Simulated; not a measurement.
fac-Tb(sacac)3 (C15H21O3S3Tb). Charge 0, multiplicity 7. Geometry PBE-D4/def2-SVP; atoms count from 1.

Cartesian coordinates in Å:
```
C -0.818 -0.461 -3.461
C -0.765 -1.310 -4.713
C -1.836 0.510 -3.393
C -2.097 1.446 -2.364
C -3.219 2.444 -2.532
C 3.444 -0.769 0.591
C 4.543 -1.797 0.753
C 3.837 0.535 0.232
C 3.031 1.682 0.043
C 3.681 3.005 -0.287
C -2.099 -2.033 2.070
C -2.723 -3.378 2.374
C -1.986 -1.127 3.142
C -1.475 0.193 3.134
C -1.510 1.013 4.401
O -1.434 1.525 -1.271
O 1.753 1.693 0.138
O -0.976 0.770 2.104
S 0.380 -0.838 -2.298
S 1.864 -1.373 0.858
S -1.604 -1.833 0.443
Tb -0.082 0.476 0.114
H -1.366 -0.882 -5.539
H 0.282 -1.450 -5.048
H -1.159 -2.324 -4.486
H -2.498 0.578 -4.270
H -3.727 2.367 -3.511
H -2.821 3.471 -2.402
H -3.964 2.291 -1.723
H 5.545 -1.333 0.836
H 4.355 -2.436 1.637
H 4.546 -2.473 -0.128
H 4.920 0.697 0.116
H 4.785 2.952 -0.312
H 3.365 3.766 0.456
H 3.311 3.355 -1.273
H -3.276 -3.379 3.333
H -3.398 -3.692 1.554
H -1.923 -4.147 2.434
H -2.380 -1.473 4.110
H -1.981 0.484 5.249
H -2.054 1.962 4.211
H -0.473 1.297 4.680
```

In the def2 sets Tb takes a core potential; there is no spin–orbit coupling. Single mean-field runs in def2-TZVP are fitted with def2-universal-jkfit. With an open 4f shell the SCF may have ended on a state above the lowest.

Q: Estimate the Mulliken populations of the heavy atoms from the PBE0/def2-TZVP orbitals of the program.

A: 
| atom | charge (e) | spin (α − β) | d electrons |
| --- | --- | --- | --- |
| C1 | 0.26 | 0.00 | – |
| C2 | -0.36 | 0.00 | – |
| C3 | -0.43 | 0.00 | – |
| C4 | 0.46 | 0.00 | – |
| C5 | -0.39 | 0.00 | – |
| C6 | 0.26 | 0.00 | – |
| C7 | -0.36 | 0.00 | – |
| C8 | -0.43 | 0.00 | – |
| C9 | 0.46 | 0.00 | – |
| C10 | -0.39 | 0.00 | – |
| C11 | 0.26 | 0.00 | – |
| C12 | -0.36 | 0.00 | – |
| C13 | -0.43 | 0.00 | – |
| C14 | 0.46 | 0.00 | – |
| C15 | -0.39 | 0.00 | – |
| O16 | -0.53 | 0.00 | – |
| O17 | -0.53 | 0.00 | – |
| O18 | -0.53 | 0.00 | – |
| S19 | -0.29 | -0.01 | – |
| S20 | -0.29 | -0.01 | – |
| S21 | -0.29 | -0.01 | – |
| Tb22 | 0.95 | 6.05 | 11.06 |
Mulliken values depend strongly on the basis.

Q: Where does the spin sit?

A: Summed by element: C 0.00, O -0.01, S -0.04, Tb 6.05, H 0.00, of 6 unpaired in all. Largest on single atoms: Tb22 6.05, S20 -0.01, S19 -0.01.

Q: And the Mayer bond orders between heavy atoms (over 0.3)?

A: O16–Tb22 0.47 (2.20 Å); O17–Tb22 0.47 (2.20 Å); O18–Tb22 0.47 (2.20 Å); S19–Tb22 0.73 (2.79 Å); S20–Tb22 0.73 (2.79 Å); S21–Tb22 0.73 (2.78 Å); C1–C2 0.96 (1.51 Å); C1–C3 1.41 (1.41 Å); C1–S19 1.34 (1.71 Å); C3–C4 1.37 (1.42 Å); C4–C5 0.98 (1.51 Å); C4–O16 1.34 (1.28 Å); C6–C7 0.96 (1.51 Å); C6–C8 1.41 (1.41 Å); C6–S20 1.34 (1.71 Å); C8–C9 1.37 (1.42 Å); C9–C10 0.98 (1.51 Å); C9–O17 1.34 (1.28 Å); C11–C12 0.96 (1.51 Å); C11–C13 1.41 (1.41 Å); C11–S21 1.34 (1.71 Å); C13–C14 1.37 (1.42 Å); C14–C15 0.98 (1.51 Å); C14–O18 1.34 (1.28 Å).
